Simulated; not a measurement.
Program: an electronic-structure code. Geometries: PBE0-D4/def2-TZVP. ΔE: electronic, gas phase. CCSD(T)/CBS adds triple-zeta CCSD(T) − MP2 to the extrapolated MP2 energy (def2 sets, frozen cores). This one scheme is used for every species. Functionals use def2-TZVPP. B3LYP here is the variant with VWN-RPA as its local correlation; programs differ in this. For Ge, Se outer-core shells are correlated without core-valence functions, which leaves a few kJ/mol of doubt a bond. Scalar relativity is left out up to krypton. One conformer a species, not always the lowest.

Reaction (ligand exchange at a Ge–C bond): `B[CH2][GeH2][CH3]` + H₂Se → `[CH3][GeH2][SeH]` + `BC`

Problem. Is it downhill or uphill in electronic energy at CCSD(T)/CBS, and by how much? (Best estimate.)

Solution. The program gave: Downhill: ΔE = -52.4 kJ/mol.

Problem. What do these levels give: PBE-D4, r2SCAN-D4, PBE0-D4, ωB97X-V, PBE, r2SCAN, B3LYP, SCS-MP2/def2-TZVPP, CCSD(T)/def2-TZVPP, SCS-MP2/def2-QZVPP, MP2/CBS(def2), CCSD/CBS(def2)? (Best estimate.)

Solution. The program gave: PBE-D4 -52.8, r2SCAN-D4 -55.6, PBE0-D4 -56.2, ωB97X-V -57.0, PBE -54.8, r2SCAN -56.4, B3LYP -62.4, SCS-MP2/def2-TZVPP -54.2, CCSD(T)/def2-TZVPP -49.5, SCS-MP2/def2-QZVPP -55.8, MP2/CBS(def2) -54.1, CCSD/CBS(def2) -55.5 kJ/mol.

Largest T1 diagnostic among the species: 0.011.

In def2-TZVPP, CCSD(T) changes the Hartree–Fock value by +26.7 kJ/mol (the triples alone add +3.1 kJ/mol) and MP2 changes it by +24.9 kJ/mol. From PBE to PBE0 (25 % exact exchange), in def2-TZVPP and without D4, ΔE moves by −3.1 kJ/mol.

Wall times of runs on species here (3 to 13 atoms): PBE-D4/def2-TZVPP single point (4 runs), 0.8 to 2.5 s each; wB97X-V/def2-TZVPP single point (4 runs), 1.3 to 7.5 s each; PBE0-D4/def2-TZVP relaxation (4 runs), 3.7 to 84 s each; PBE0-D4/def2-TZVP vibrational analysis (3 runs), 4.5 to 64 s each. They ran on 2 to 4 threads of AMD EPYC 7R13 or Arm Neoverse V2 (where recorded). Some hosts were shared, so the times are rough. The program was a development build.
